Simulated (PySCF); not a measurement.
## Identify the compound

The spectra below were simulated for a compound C4H8N2Si2.

¹H NMR (500 MHz, computed): δ 8.82 (m, 1H), 8.80 (m, 1H), 7.50 (m, 1H), 6.29 (d, 1H), 5.41 (t, 2H), 4.27 (m, 2H).

¹³C{¹H} NMR (computed): δ 177.5 (CH2), 163.4 (CH), 124.9 (CH), 124.3 (C).

- coordinates at the GFN2-xTB level
- PBE0/pcSseg-1 with gauge-including orbitals
- program: PySCF
- single conformer, no solvent, no relativistic terms, rapidly exchanging positions averaged

Chemical shifts δ = σref − σ; ¹H and ¹³C vs TMS, all at this level.

Choose the structure that fits.
A. C=N[SiH2][SiH2]/C=C\C#N
B. C=N[C@H]1[SiH2][C@H](C#N)[SiH2]1
C. CN[SiH2]C#C[SiH2]C#N
D. N#C[C@@H]1C=C1N([SiH3])[SiH3]
E. c1ncn2c1C[SiH2][SiH2]2

Results:

A. 

The formula gives 4 degrees of unsaturation (no ring in the answer). 4 carbon signals for 4 carbons: no two carbons are equivalent. Carbon types of the structure: 1 × C, 2 × CH, 1 × CH2, leaving 4 H on heteroatoms. δC 177.5: C=N carbon. δC 163.4, 124.9: alkene CH; an sp2 carbon of a C=C bond. δC 124.3: nitrile carbon; typical of a nitrile. δH 8.82, 8.80: hydrogen on a C=N carbon. δH 7.50, 6.29: hydrogen on an alkene CH; olefinic region.

The others: CN[SiH2]C#C[SiH2]C#N would give 3 signals for carbon-bound and other non-exchanging H, not 6; C=N[C@H]1[SiH2][C@H](C#N)[SiH2]1 has carbons computed at 149.7, 123.9, 61.7, -4.3; N#C[C@@H]1C=C1N([SiH3])[SiH3] would give 3 signals for carbon-bound and other non-exchanging H, not 6; c1ncn2c1C[SiH2][SiH2]2 would give 5 signals for carbon-bound and other non-exchanging H, not 6.

Shifts are as computed. Against solution values, carbons near 30 ppm lie about +3 ppm off and those near 130 ppm about +5 ppm. Of 1309 compounds with measured shifts, 239 miss one by over three times the rms of a fit or turn the order of signals round; such compounds aren't used in these exercises. No couplings were computed; multiplicities are counted from neighbouring protons, with m where these are inequivalent, close in shift, in a saturated or five-membered ring or joined by F or P, and br s for small geminal =CH2 splittings.

Cost: 5 timed runs behind this (PBE0/pcSseg-1 NMR shielding; inputs of 16 atoms) took 40 to 72 s of wall time each (median 58 s), on one thread of Arm Neoverse N1 or Arm Neoverse V1. The hosts were shared, so the times are rough.
